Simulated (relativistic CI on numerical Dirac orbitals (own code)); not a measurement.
A reference radial Dirac CI calculation of Pa⁷¹⁺ gave the lowest total energy -21423.35971 Ha in 46 SCF steps, from this input:

```
atom Pa  Z=91  charge=71  electrons=20
nucleus A=231  rms_radius_fm=5.6995
hamiltonian dirac-coulomb  breit=on  qed=on  c_scale=1
orbitals kli  potential=per-configuration
slater_scale 1
correlation none
mixing on
grid step=0.0125 r_max=2.1
scf mixing=0.4 start=green max_iterations=150 tolerance=2e-08 node_fill=0.05
configurations
  [Ar] 3d2
  [Ne] 3s2 3p5 3d3
  [Ne] 3s 3p6 3d3
  [Ne] 3p6 3d4
  [Ar] 3d 4s
end
```

One setting was then changed, and the output read:

```
SCF 1: [Ar] 3d2
 iter      energy (Ha)   residual   last orbital (Ha)
    1    -21384.498970   6.45e+00   -413.33325
    2    -21440.987990   3.80e+00   -370.88995
    3    -21470.493313   9.37e-02   -315.43824
    4    -21470.507527   3.03e-02   -315.89742
    5    -21470.512445   2.79e-04   -315.50040
    6    -21470.512471   5.73e-05   -315.49873
    7    -21470.512477   1.92e-06   -315.49836
    8    -21470.512477   3.78e-08   -315.49833
    9    -21470.512477   7.11e-09   -315.49833
SCF 2: [Ne] 3s2 3p5 3d3
 iter      energy (Ha)   residual   last orbital (Ha)
    1    -21352.947203   6.47e+00   -413.33325
    2    -21410.424268   3.81e+00   -370.61170
    3    -21440.403092   9.64e-02   -314.87356
    4    -21440.419406   3.56e-02   -315.37721
    5    -21440.425750   7.09e-05   -314.93947
    6    -21440.425749   1.32e-05   -314.94046
    7    -21440.425750   2.11e-06   -314.94063
    8    -21440.425750   2.16e-08   -314.94059
    9    -21440.425750   8.30e-09   -314.94059
SCF 3: [Ne] 3s 3p6 3d3
 iter      energy (Ha)   residual   last orbital (Ha)
    1    -21316.848828   6.48e+00   -413.33325
    2    -21375.220096   3.82e+00   -370.60849
    3    -21405.589072   9.83e-02   -314.93014
    4    -21405.610452   3.20e-02   -315.43559
    5    -21405.615279   2.86e-04   -315.00653
    6    -21405.615301   5.97e-05   -315.00482
    7    -21405.615306   1.73e-06   -315.00448
    8    -21405.615306   6.80e-08   -315.00445
    9    -21405.615306   1.11e-08   -315.00445
SCF 4: [Ne] 3p6 3d4
 iter      energy (Ha)   residual   last orbital (Ha)
    1    -21248.550683   6.51e+00   -413.33325
    2    -21308.896419   3.83e+00   -370.32776
    3    -21340.149881   1.03e-01   -314.42307
    4    -21340.182480   2.67e-02   -314.95308
    5    -21340.185319   5.26e-04   -314.50802
    6    -21340.185279   5.75e-05   -314.51481
    7    -21340.185282   3.95e-06   -314.51567
    8    -21340.185282   7.42e-07   -314.51570
    9    -21340.185282   3.02e-08   -314.51569
   10    -21340.185282   1.28e-08   -314.51569
SCF 5: [Ar] 3d 4s
 iter      energy (Ha)   residual   last orbital (Ha)
    1    -21271.127887   6.38e+00   -243.52987
    2    -21323.525445   3.76e+00   -224.27954
    3    -21351.095654   8.16e-02   -199.33203
    4    -21351.095339   2.96e-02   -199.19148
    5    -21351.101311   3.66e-04   -199.02067
    6    -21351.101272   2.35e-05   -199.02238
    7    -21351.101275   2.00e-06   -199.02222
    8    -21351.101276   4.04e-08   -199.02221
    9    -21351.101276   1.68e-08   -199.02221
orbital energies (Ha): 2s -982.1332  2p1/2 -957.0725  2p3/2 -822.1643  3s -381.7619  3p1/2 -371.7590  3p3/2 -336.7071  3d3/2 -323.1197  3d5/2 -315.4983
configuration averages (Ha): Dirac-Coulomb, Breit, QED
  3s2 3p6 3d2                 -21470.512477   31.136497   25.097579
  3s2 3p5 3d3                 -21440.425750   30.817582   25.029154
  3s 3p6 3d3                  -21405.615306   30.903863   24.692824
  3p6 3d4                     -21340.185282   30.692990   24.288831
  3s2 3p6 3d 4s               -21351.101276   31.072366   25.257645
levels: no., configuration, term, J, E (cm-1), weight
   1 3s2 3p6 3d2            3F   2                0.0  0.70
   2 3s2 3p6 3d2            3P   0           265816.7  0.65
   3 3s2 3p6 3d2            3F   3          1567031.1  1.00
   4 3s2 3p6 3d2            3P   2          1678703.4  0.50
   5 3s2 3p6 3d2            1G   4          1713362.6  0.75
   6 3s2 3p6 3d2            3P   1          1738588.9  1.00
   7 3s2 3p5 3d3            3D*  2          2908412.3  0.28
   8 3s2 3p5 3d3            3P*  1          2980415.7  0.24
   9 3s2 3p5 3d3            3P*  0          3010075.6  0.50
  10 3s2 3p5 3d3            3F*  3          3014222.3  0.26
  11 3s2 3p6 3d2            3F   4          3217959.4  0.75
  12 3s2 3p6 3d2            1D   2          3316275.5  0.47
  13 3s2 3p6 3d2            1S   0          3578057.2  0.65
  14 3s2 3p5 3d3            5F*  3          4371743.6  0.38
lowest total energy -21423.347205 Ha
end: converged
```

Task: Which setting was changed?
A. configuration list
B. SCF mixing
C. Breit term
D. node fill of the KLI weights

Result: D. The node fill of the KLI weights 0.
